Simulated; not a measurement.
Input (B3LYP-D3(BJ)/def2-TZVP):

Input:
```yaml
crystal:
  periodic: [false, false, false]
  atoms:
    - {symbol: Cl, position_ang: [0.05882299, -0.02364695, -1.24999650]}
    - {symbol: Cl, position_ang: [-0.05583679, 0.08650425, 1.26399958]}
basis:
  gaussian:
    orbitals: def2-TZVP
hamiltonian:
  xc: b3lyp
  dispersion: d3bj
total_charge: -1
magnetization: {spin_polarized: true, initial_magnetization: 1}
relax: {f_tol: 0.002, max_steps: 150}
```

Output:

```
Functional definition: B3LYP
integrals: 0.01 GiB planned
526 factors; their error is unknown
mean field: 0.23 GiB planned
mean field evaluation 1: about -25047.7843 eV, gradient 1.2e1 eV
mean field evaluation 2: about -25047.8091 eV, gradient 1.2e1 eV
mean field evaluation 4: about -25048.4207 eV, gradient 4.1e-1 eV
mean field evaluation 8: about -25048.4859 eV, gradient 4.4e-4 eV
mean field -25048.48587719 eV, -920.5148775133 hartree, gradient 4.4e-5 eV, S^2 0.753125; 0 other end points of the search recorded, 0 dependent functions left out
the calculation of the forces begins
reference -25048.48605380 eV, -920.5148840034 hartree; 18, 17 occupied and 56, 57 virtual orbitals, 526 factors
relax step   1: F+E_penalty+E_count = -25048.53936447 eV  Δ(F+E_penalty+E_count) = +0.000e0 eV  max|allowed force component| = 7.829e-1 eV/Å  Δτ_max = 0.0000 Å  (26 SCF iters, accepted)
these checks for a lower state are left out or cut short: starts, cluster_reference, orbital_swaps, neighbouring_geometries, increment
integrals: 0.01 GiB planned
526 factors; their error is unknown
mean field: 0.23 GiB planned
mean field evaluation 16: about -25048.5436 eV, gradient 9.6e-6 eV
mean field -25048.54362075 eV, -920.5169995498 hartree, gradient 3.3e-5 eV, S^2 0.753282; 0 other end points of the search recorded, 0 dependent functions left out
the calculation of the forces begins
reference -25048.54380024 eV, -920.5170061460 hartree; 18, 17 occupied and 56, 57 virtual orbitals, 526 factors
relax step   2: F+E_penalty+E_count = -25048.59628141 eV  Δ(F+E_penalty+E_count) = -5.692e-2 eV  max|allowed force component| = 2.458e-1 eV/Å  Δτ_max = 0.0574 Å  (28 SCF iters, accepted)
these checks for a lower state are left out or cut short: starts, cluster_reference, orbital_swaps, neighbouring_geometries, increment
integrals: 0.01 GiB planned
526 factors; their error is unknown
mean field: 0.23 GiB planned
mean field -25048.55220403 eV, -920.5173149796 hartree, gradient 4.0e-5 eV, S^2 0.753353; 0 other end points of the search recorded, 0 dependent functions left out
the calculation of the forces begins
reference -25048.55238446 eV, -920.5173216102 hartree; 18, 17 occupied and 56, 57 virtual orbitals, 526 factors
relax step   3: F+E_penalty+E_count = -25048.60441125 eV  Δ(F+E_penalty+E_count) = -8.130e-3 eV  max|allowed force component| = 6.944e-2 eV/Å  Δτ_max = 0.0263 Å  (29 SCF iters, accepted)
these checks for a lower state are left out or cut short: starts, cluster_reference, orbital_swaps, neighbouring_geometries, increment
integrals: 0.01 GiB planned
526 factors; their error is unknown
mean field: 0.23 GiB planned
mean field -25048.55329211 eV, -920.5173549657 hartree, gradient 3.8e-5 eV, S^2 0.753388; 0 other end points of the search recorded, 0 dependent functions left out
the calculation of the forces begins
reference -25048.55347293 eV, -920.5173616107 hartree; 18, 17 occupied and 56, 57 virtual orbitals, 526 factors
relax step   4: F+E_penalty+E_count = -25048.60523575 eV  Δ(F+E_penalty+E_count) = -8.245e-4 eV  max|allowed force component| = 5.511e-3 eV/Å  Δτ_max = 0.0132 Å  (29 SCF iters, accepted)
these checks for a lower state are left out or cut short: starts, cluster_reference, orbital_swaps, neighbouring_geometries, increment
integrals: 0.01 GiB planned
526 factors; their error is unknown
mean field: 0.23 GiB planned
mean field evaluation 32: about -25048.5533 eV, gradient 1.9e-2 eV
mean field -25048.55327668 eV, -920.5173543988 hartree, gradient 1.9e-5 eV, S^2 0.753385; 0 other end points of the search recorded, 0 dependent functions left out
the calculation of the forces begins
reference -25048.55345747 eV, -920.5173610428 hartree; 18, 17 occupied and 56, 57 virtual orbitals, 526 factors
relax step   5: F+E_penalty+E_count = -25048.60524139 eV  Δ(F+E_penalty+E_count) = -5.635e-6 eV  max|allowed force component| = 8.647e-5 eV/Å  Δτ_max = 0.0010 Å  (22 SCF iters, accepted)
integrals: 0.01 GiB planned
526 factors; their error is unknown
mean field: 0.23 GiB planned
mean field -25048.55327668 eV, -920.5173543988 hartree, gradient 1.9e-5 eV, S^2 0.753385; 2 other end points of the search recorded, 0 dependent functions left out
the calculation of the forces begins
reference -25048.55345747 eV, -920.5173610428 hartree; 18, 17 occupied and 56, 57 virtual orbitals, 526 factors
Total energy: -25048.60542218 eV, -920.5192707106 hartree
Atom 0 at     0.063183    -0.027836    -1.345603 Å, force    -0.000004     0.000004     0.000086 eV/Å
Atom 1 at    -0.060197     0.090693     1.359606 Å, force     0.000004    -0.000004    -0.000086 eV/Å
Dipole moment:    -0.000000     0.000000     0.000000 e Å
```
